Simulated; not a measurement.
**Abstraction of Cl: C4H9Cl + GeHCl2 → C4H9 + GeHCl3**

Species: C4H9Cl (2-chlorobutane) `CCC(C)Cl`, singlet; GeHCl2 `[Cl][GeH][Cl]`, doublet; C4H9 (2-butyl radical) `C[CH]CC`, doublet; GeHCl3 `[Cl][GeH]([Cl])[Cl]`, singlet. A radical takes Cl: the energy is the difference in strength between the C–Cl bond broken and the Ge–Cl bond made.

Shapes, held fixed at every level: PBE0-D4/def2-TZVP. Flexible molecules stand in one conformer, not always the lowest. Programs: an electronic-structure code. The zero-point and thermal change to 298 K, harmonic and unscaled (PBE0-D4/def2-TZVP), is -7.0 kJ/mol.

```json
{"level": "MP2/def2-TZVPP", "kind": "perturbation theory", "ΔH(298 K) (kJ/mol)": "-39.8", "less CCSD(T)/def2-TZVPP": "+5.4"}
{"level": "SPW92/def2-TZVPP", "kind": "LDA", "ΔH(298 K) (kJ/mol)": "-15.2", "less CCSD(T)/def2-TZVPP": "+30.0"}
{"level": "PBE-D4/def2-TZVPP", "kind": "GGA", "ΔH(298 K) (kJ/mol)": "-30.6", "less CCSD(T)/def2-TZVPP": "+14.6"}
{"level": "BHLYP-D4/def2-TZVPP", "kind": "global hybrid", "ΔH(298 K) (kJ/mol)": "-54.0", "less CCSD(T)/def2-TZVPP": "-8.8"}
{"level": "wB97M-V/def2-TZVPP", "kind": "range-separated hybrid", "ΔH(298 K) (kJ/mol)": "-36.3", "less CCSD(T)/def2-TZVPP": "+8.9"}
{"level": "CCSD/def2-SVP", "kind": "coupled cluster or CI", "ΔH(298 K) (kJ/mol)": "-49.4", "less CCSD(T)/def2-TZVPP": "-4.2"}
{"level": "CCSD/def2-TZVPP", "kind": "coupled cluster or CI", "ΔH(298 K) (kJ/mol)": "-51.0", "less CCSD(T)/def2-TZVPP": "-5.8"}
{"level": "CCSD(T)/def2-TZVPP", "kind": "coupled cluster or CI", "ΔH(298 K) (kJ/mol)": "-45.2", "less CCSD(T)/def2-TZVPP": "0.0"}
```

The highest level, CCSD(T)/def2-TZVPP, gives ΔH(298 K) = -45.2 kJ/mol; the levels span -54.0 to -15.2. The column of differences is taken from that level and isn't an error. No measured value is set beside it here. Open shells run unrestricted. Relativity is left out for Ge. Outer-core shells of Ge are correlated, in sets that cover them unevenly.

Time and hardware: 28 timed runs behind this (inputs of 4 to 14 atoms) took 1.4 s to 24 min of wall time each (median 6.8 s), on 2 to 4 threads of Arm Neoverse V1 or Arm Neoverse V2 (where recorded), plus one NVIDIA H100 GPU for one of the runs. Among them: PBE-D4/def2-TZVPP single point (4 runs), 2.7 to 4 s each on 2 to 4 threads; CCSD(T)/def2-TZVPP single point (4 runs), 7 s to 24 min each on 2 to 4 threads, plus one NVIDIA H100 GPU for one of the runs. This isn't a like-for-like benchmark. Some hosts and some GPUs were shared with other jobs. The program was a development build.
